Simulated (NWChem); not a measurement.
|  | SMILES | formula | geometry optimised at |
|---|---|---|---|
| A | [AlH2][O][SiH3] | AlSiH5O | B3LYP/6-31G* (spherical d) |
| B | [OH2]->[Au][Cl] | AuH2OCl | PBE0/def2-SVP |
| C | [OH][Sr][SH] | SrH2SO | PBE0/def2-SVP |
| D | [Pb]([I])[F] | PbIF, singlet | PBE0/def2-SVP |

**Question.** Rank by vertical ionisation energy (ΔSCF), lowest first, as NWChem gives it at CAM-B3LYP/def2-SVP; def2 core potentials past Kr. Flexible species stand in one conformer each, which need not be the lowest.

**Answer.** C (8.12 eV), B (9.45 eV), D (9.92 eV), A (10.47 eV)
